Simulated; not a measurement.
Values are calculated unless marked as measured or tabulated.
The gold ion Au4+, 75 electrons, occupied as [Xe] 4f14 5d6.5 6s0.5 (fractional occupations, a model configuration). Code: a radial shooting solver on a logarithmic mesh with Libxc functionals. Model: scalar-relativistic Kohn-Sham, PBE, spin-polarised, spherical densities, finite nucleus; open shells are filled with parallel spins first (spin-orbit coupling, left out, can overturn this in heavy ions); Fermi nuclear charge, rms radius 5.4371 fm.

Radial electron density D(r) = 4 pi r^2 rho(r):

| r (bohr) | D(r) (e/bohr) | spin D(r) |
|---|---|---|
| 0.001558 | 19.62 | 0.000969 |
| 0.002112 | 29.51 | 0.00143 |
| 0.002839 | 42.62 | 0.00201 |
| 0.003848 | 59.62 | 0.00267 |
| 0.005173 | 78.31 | 0.00323 |
| 0.006955 | 95.89 | 0.00340 |
| 0.009426 | 107.6 | 0.00272 |
| 0.01267 | 108.7 | 0.00102 |
| 0.01717 | 101.1 | -0.000864 |
| 0.02309 | 97.43 | 0.000578 |
| 0.03129 | 112.3 | 0.0133 |
| 0.04207 | 139.2 | 0.0501 |
| 0.05657 | 146.7 | 0.130 |
| 0.07666 | 123.8 | 0.263 |
| 0.1031 | 117.7 | 0.358 |
| 0.1397 | 137.3 | 0.223 |
| 0.1878 | 113.7 | -0.0198 |
| 0.2545 | 75.69 | 0.278 |
| 0.3422 | 87.13 | 0.749 |
| 0.4601 | 76.68 | 0.264 |
| 0.6236 | 38.53 | 0.168 |
| 0.8383 | 23.12 | 1.88 |
| 1.136 | 15.84 | 3.31 |
| 1.528 | 7.337 | 2.65 |
| 2.07 | 2.165 | 1.16 |
| 2.783 | 0.4130 | 0.281 |
| 3.742 | 0.03800 | 0.0304 |
| 5.072 | 0.0009854 | 0.000877 |

D(r) has 4 maxima, at r = 0.0112, 0.0522, 0.144, 0.377 bohr, and minima at 0.0218, 0.0929, 0.265 bohr, inside which lie 1.89, 10.99, 29.92 electrons.

The calculation behind this took 0.43 s of wall time on one thread of Arm Neoverse N1. The host was shared with other jobs, which can slow a run.
